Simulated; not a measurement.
Species: Md2.5+. Configuration: [Rn] 5f11 7p1.5 (fractional occupations, a model configuration).

All-electron calculation, scalar-relativistic Kohn-Sham, BLYP, spin-unpolarised, spherical densities, point nucleus. Program: a radial shooting solver on a logarithmic mesh with Libxc functionals.

Energy parts (eV):
part                       energy
total                  -970174.59
kinetic                1199904.25
electron-nucleus      -2507221.98
Hartree                 352419.37
exchange-correlation    -15276.23

Orbitals (lengths in bohr, moments of r in powers of bohr):
| orbital | occ. | eigenvalue (eV) | <r> | <r^4> | <1/r> |
|---|---|---|---|---|---|
| 1s | 2 | -146741.2 | 0.01176 | 1.158e-07 | 148.2 |
| 2s | 2 | -28500.40 | 0.04938 | 0.00001510 | 34.91 |
| 2p | 6 | -22734.55 | 0.04751 | 0.00001547 | 27.27 |
| 3s | 2 | -7428.516 | 0.1278 | 0.0005323 | 12.70 |
| 3p | 6 | -5863.893 | 0.1346 | 0.0006937 | 10.60 |
| 3d | 10 | -4714.069 | 0.1231 | 0.0005440 | 9.712 |
| 4s | 2 | -2016.867 | 0.2743 | 0.01028 | 5.564 |
| 4p | 6 | -1508.787 | 0.3003 | 0.01518 | 4.739 |
| 4d | 10 | -1070.679 | 0.3102 | 0.01860 | 4.272 |
| 4f | 14 | -630.4678 | 0.2995 | 0.01865 | 3.933 |
| 5s | 2 | -493.1582 | 0.5547 | 0.1648 | 2.582 |
| 5p | 6 | -329.6374 | 0.6310 | 0.2831 | 2.181 |
| 5d | 10 | -178.4715 | 0.7260 | 0.5347 | 1.837 |
| 5f | 11 | -40.2964 | 1.002 | 2.782 | 1.314 |
| 6s | 2 | -95.7453 | 1.199 | 3.668 | 1.112 |
| 6p | 6 | -56.3754 | 1.495 | 9.222 | 0.8658 |
| 7p | 1.5 | -16.8942 | 3.609 | 294.1 | 0.3478 |

The highest occupied level is 7p at -16.894 eV. The density falls to 0.001 e/bohr^3 at r = 4.71 bohr. Summed over all electrons, <r^2> = 66.21 bohr^2, which gives a Langevin (diamagnetic) susceptibility term of -52.4 x 10^-6 cm^3/mol.

Run time: the calculation behind this took 0.2 s of wall time on one thread (processor not recorded).
